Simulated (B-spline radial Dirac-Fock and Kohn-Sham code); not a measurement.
# Auger decay of the 4p1/2 hole in Cm⁶⁺

System: Cm⁶⁺ in the configuration [Rn] 5f4, inside a Watson sphere of charge -6 and radius 1.8 Å (a model of the Madelung potential; inside it an electron's potential energy is raised by 48.0 eV).

Method: one-electron (LDA, Dirac) transition rates at Dirac-Fock energies. Computed with an atomic code on a B-spline grid. Kinetic energies are configuration averages from the vacuum level; the two-hole energies are estimated from single-hole states.

```csv
transition,kinetic energy (eV),width (meV),share (%)
N2-N4N6,8.18,265,2.2
N2-N4N7,18.64,2440,20.3
N2-N5N6,58.81,848,7.0
N2-N5N7,75.45,235,2.0
N2-N3O4,97.85,256,2.1
N2-N3O5,109.8,376,3.1
N2-N4O1,119.0,753,6.3
N2-N4O2,195.6,612,5.1
N2-N5O2,248.8,500,4.2
N2-N4O3,270.7,711,5.9
N2-N4O4,387.7,385,3.2
N2-N4O5,398.8,547,4.6
N2-N6N7,453.7,204,1.7
N2-N6O2,631.6,420,3.5
N2-N7O2,645.3,639,5.3
N2-N7O4,837.2,289,2.4
```

Coster-Kronig rates are the weakest part of this model and often come out 1.5 to 2.5 times too large. Super-Coster-Kronig decay this fast strains the one-particle picture, and such widths tend to come out too large. The listed channels hold 79 % of the non-radiative rate. Summed by principal shells, of 12.0 eV in all: NNO 54.5 %, NNN 33.6 %, NNP 7.3 %, NOO 3.8 %, NOP 0.8 %.
